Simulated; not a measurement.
Species: C$_{4}$H$_{7}$O, net charge 0, doublet state. It need not be the lowest isomer of its formula. 
Coordinates optimised at B3LYP-D3(BJ)/def2-TZVP:
```
C
H 1 1.0898
H 1 1.0974 2 107.45
C 1 1.4808 2 109.14 3 117.69
H 4 1.0859 1 118.87 2 -178.07
C 4 1.4247 5 117.68 1 178.78
O 6 1.2329 4 123.81 5 -178.97
H 6 1.1045 7 119.97 4 -179.93
C 1 1.5379 2 110.57 3 -118.18
H 9 1.0906 1 110.75 2 -60.02
H 9 1.0907 10 108.18 1 -120.98
H 9 1.0917 10 108.09 11 -116.79
```
Charge 0, spin multiplicity 2.

Total electronic energies in hartree. Cores are frozen in the correlated levels unless marked. Open shells are spin-unrestricted. Spin-orbit coupling is left out. No relativistic terms. Basis-set limits of correlation are two-point, X^-3; Hartree-Fock from the larger set. The bracket is a focal-point correction in the basis named.

The UHF reference is spin-contaminated (<S^2> 0.16 over the pure value in the largest basis). 

| level | program | energy (Eh) |
|---|---|---|
| HF/6-31G* | unnamed code | -230.37554 |
| BLYP/def2-TZVPD | unnamed code | -231.80844 |
| B97M-V/def2-TZVPD | unnamed code | -231.87838 |
| B3LYP/def2-TZVPD | unnamed code | -231.90705 |
| MP2/STO-3G | unnamed code | -227.71332 |
| RI-MP2/cc-pVQZ | unnamed code | -231.39461 |
| CCSD/cc-pVDZ | unnamed code | -231.15307 |
| CCSD(T)/6-31G* | unnamed code | -231.10772 |
| RI-MP2/CBS(cc-pVTZ,cc-pVQZ)+[CCSD(T)-MP2]/cc-pVTZ | unnamed code | -231.5290 |

Totals of different functionals don't rank their quality; only differences between species are comparable.
